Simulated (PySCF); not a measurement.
Structure problem from calculated spectra and properties.

Formula: C3H10Ge.

| Property | Result |
| --- | --- |
| 13C NMR | chemical shifts (computed TMS as zero) by class: 13.4 (1 C), 10.7 (1 C), -5.4 (1 C) ppm [GIAO B3LYP/pcSseg-1 (pcSseg-2 on Ge)] |
| 1H NMR | chemical shifts (computed TMS as zero) by class: 3.91 (2 H), 1.21 (3 H), 0.81 (2 H), 0.31 (3 H) ppm [GIAO B3LYP/pcSseg-1 (pcSseg-2 on Ge)] |
| NMR, other nuclei | isotropic shieldings of nuclei other than C and H, by class: 1409 (1 Ge) ppm [GIAO B3LYP/pcSseg-1 (pcSseg-2 on Ge)] |
| Polarisability | 71.6 au [B3LYP/def2-SVPD] |
| Rotational structure | rotational constants A, B, C: 11.705, 2.445, 2.160 GHz [PBE0-D3(BJ)/def2-SVP] |
| UV, first state | lowest singlet excitation: 7.20 eV (172 nm, f = 0.002) [TDDFT B3LYP/def2-SVPD] |
| Couplings | largest of the computed one-bond spin–spin couplings (means over like bonds): 13C–1H +124.2 (×3), 13C–1H +121.7 (×2), 13C–1H +121.2 (×3), 13C–13C +29.6 Hz [PBE/pcJ-1 (pcSseg-1 on Ge), spin–dipole term left out] |
| UV, strongest line | among the 15 lowest singlet transitions: S9 at 8.58 eV (144 nm, f = 0.203) [TDDFT B3LYP/def2-SVPD] |
| Dipole | 0.77 D [B3LYP/def2-SVPD] |
| XPS | C1s 290.1, C1s 290.1, C1s 290.6 eV [ΔSCF SCAN, pcX-2 on the ionised atom, pcseg-1 elsewhere, spin-free X2C] |

Gas-phase values; electronic properties from PySCF, density fitting. Levels stand in brackets. Isolated species at its PBE0-D3(BJ)/def2-SVP geometry (one conformer only). Relativistic effects, spin–orbit coupling among them, are left out (core-ionisation runs apart) although an element past zinc is present. NMR classes are plain means over equivalent atoms (diastereotopic ones count apart unless rotation or inversion swaps them), as if these changed places fast.

Question: Give a SMILES that accounts for the data.

Answer: 3 carbons fall into 3 classes; from least to most shielded: carbon bonded to C and 3 H (13.4 ppm), carbon bonded to C, Ge and 2 H (10.7 ppm), carbon bonded to Ge and 3 H (-5.4 ppm). Hydrogen classes from least to most shielded: 2 H on a germanium bonded to 2 C and 2 H (3.91 ppm), 3 H on a carbon bonded to C and 3 H (1.21 ppm), 2 H on a carbon bonded to C, Ge and 2 H (0.81 ppm), 3 H on a carbon bonded to Ge and 3 H (0.31 ppm). The other shieldings belong to: 1409 ppm, germanium bonded to 2 C and 2 H. The couplings run between: +124.2 Hz, carbon bonded to Ge and 3 H and its hydrogen (with 2 like pairs); +121.7 Hz, carbon bonded to C, Ge and 2 H and its hydrogen (with 1 like pair); +121.2 Hz, carbon bonded to C and 3 H and its hydrogen (with 2 like pairs); +29.6 Hz, carbon bonded to C, Ge and 2 H and carbon bonded to C and 3 H. The core levels belong to: C1s 290.1 eV, carbon bonded to C, Ge and 2 H; C1s 290.1 eV, carbon bonded to Ge and 3 H; C1s 290.6 eV, carbon bonded to C and 3 H. No core level of Ge was computed. By its constants the optimised geometry is an asymmetric top. Structure: `C[CH2][GeH2][CH3]` (GeH2MeEt). Computed isomers that give other values at the same levels: `[CH3][GeH]([CH3])[CH3]` (rotational constant A: 4.747 GHz; this holds for the one conformer computed); `CC[CH2][GeH3]` (core binding energies: C1s 290.2, C1s 290.6, C1s 290.7 eV); `[H][Ge]([H])([H])[CH](C)C` (13C chemical shifts (computed TMS as zero) by class: 23.1 (2 C), 18.6 (1 C) ppm). The assignments are read from this structure; whether some other isomer fits the data as well wasn't checked. NMR values of atoms bound to Ge lack the spin–orbit term that these neighbours bring.

Run times: 8 timed runs behind this (inputs of 14 atoms) needed 16 s to 5.6 min of wall time each (median 49 s), on one thread of Arm Neoverse V1 or Intel Xeon at 2.5 GHz (where recorded). Among them: B3LYP/pcSseg-1 Ge:pcSseg-2 NMR shielding (2 runs), 16 to 43 s each; PBE0-D3(BJ)/def2-SVP geometry optimisation (2 runs), 41 to 81 s each; PBE/pcJ-1 Ge:pcSseg-1 indirect spin-spin coupling, 88 s; TDDFT B3LYP/def2-SVPD, 5.6 min. Each time covers all that its run computed. Some hosts were shared, so the times are rough.
